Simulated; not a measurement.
## Which is lower?

The two ends of one reaction step of CH$_{7}$BO$_{2}$, singlet (PBE0-D4/def2-TZVP).

A:

```tsv
atom	x (Å)	y (Å)	z (Å)
B1	-0.1608	0.8468	0.5992
O2	-0.3566	-0.4586	0.8872
C3	-1.1117	-1.2840	0.0297
H4	-0.7953	1.3841	-0.2712
H5	0.4787	1.4775	1.3962
H6	2.3281	0.3753	-0.1833
O7	1.6635	0.6413	-0.8250
H8	-1.7064	-0.6913	-0.6720
H9	-0.4413	-1.9347	-0.5381
H10	-1.7759	-1.9059	0.6336
H11	1.8776	1.5494	-1.0564
```

B:

B1  (0.234, 1.185, 0.086)
O2  (0.378, -0.604, 0.028)
C3  (-0.856, -1.319, 0.073)
H4  (-0.724, 1.327, -0.639)
H5  (0.067, 1.329, 1.275)
H6  (0.818, -0.737, -0.820)
O7  (1.449, 1.582, -0.488)
H8  (-1.524, -0.991, -0.726)
H9  (-0.665, -2.391, 0.003)
H10  (-1.309, -1.090, 1.035)
H11  (2.132, 1.708, 0.172)
(Å)

Program: an electronic-structure code. Basis: def2-TZVPP. Cores are frozen in the correlated methods. B3LYP uses VWN-RPA correlation.

Problem. Which structure is lower at CCSD(T), and by how much? (Judge from chemistry; the value comes from the calculation.)

Solution. Computed: B, by 3.3 kJ/mol (electronic energy, against the other); a gap this small isn't resolved in one triple-zeta basis. By their contacts, A is a complex of CH₅BO ([BH2][O][CH3]) + H₂O and B is CH₇BO₂ ([CH3][OH][BH2][OH]).

Problem. Do the other methods give the same order? (A judgement: the text doesn't fix the answer.)

Solution. By the calculation: Not all: BLYP-D4, B97M-V, B3LYP-D4, BHLYP-D4, B2PLYP, HF give the other order.

```csv
method,E(B) − E(A) (kJ/mol)
SPW92,-17.1
PBE-D4,-2.1
BLYP-D4,5.7
r2SCAN-D4,-3.7
B97M-V,0.1
PBE0-D4,-4.5
B3LYP-D4,2.6
r2SCAN0-D4,-5.3
BHLYP-D4,0.6
CAM-B3LYP-D4,-1.7
wB97X-V,-3.2
wB97M-V,-2.7
B2PLYP,0.5
PBE-QIDH,-6.4
RPA on PBE,-2.7
HF,10.0
MP2,-4.6
CCSD,-2.1
CCSD(T),-3.3
```

T1 diagnostic: at most 0.013.

Labels in which every atom is bracketed show which atoms are joined, not bond orders.

For scale, one of the runs: CCSD(T)/def2-TZVPP, 222 basis functions, launched by `dft run in.yaml --threads 4 --pin off --events-out ev --progress --plain --max-ram 9574MiB`. The run took 70 s on 4 CPU threads of an Arm Neoverse V1 (shared host), with 3.7 GiB of host memory at its peak.
